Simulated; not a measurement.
Correlation energies from several functionals, in hartree. Species: Cr [Ar] 3d5 4s1; Ti4+ [Ar]; Ge3+ [Ar] 3d10 4s1. Calculated with a radial shooting solver on a logarithmic mesh with Libxc functionals: non-relativistic Kohn-Sham, exchange-only LDA, spin-polarised, spherical densities, point nucleus. Every spin shell is full or empty, so the densities are truly spherical. Functionals are evaluated on that one density, not self-consistently.

functional        Cr      Ti4+     Ge3+
PW92         -1.9337   -1.5846  -2.7098
VWN5         -1.9434   -1.5921  -2.7228
Chachiyo     -1.8972   -1.5591  -2.6705
PBE         -0.98016  -0.76401  -1.4242
PBEsol       -1.1327  -0.88697  -1.6298
LYP          -1.0059  -0.81468  -1.4357
P86          -1.1137  -0.87610  -1.6145
AM05         -1.7719   -1.4441  -2.5014
OP (B88)    -0.96513  -0.79779  -1.3917
TPSS        -0.98002  -0.76846  -1.4258
revTPSS     -0.99888  -0.78327  -1.4452
SCAN        -0.99025  -0.74900  -1.4305
r2SCAN      -0.99920  -0.75670  -1.4395
B95          -1.1509  -0.92899  -1.7237
Tao-Mo      -0.92077  -0.71020  -1.3606

Cost: 3 timed runs behind this needed 0.1 to 0.15 s of wall time each, on one thread (processor not recorded).
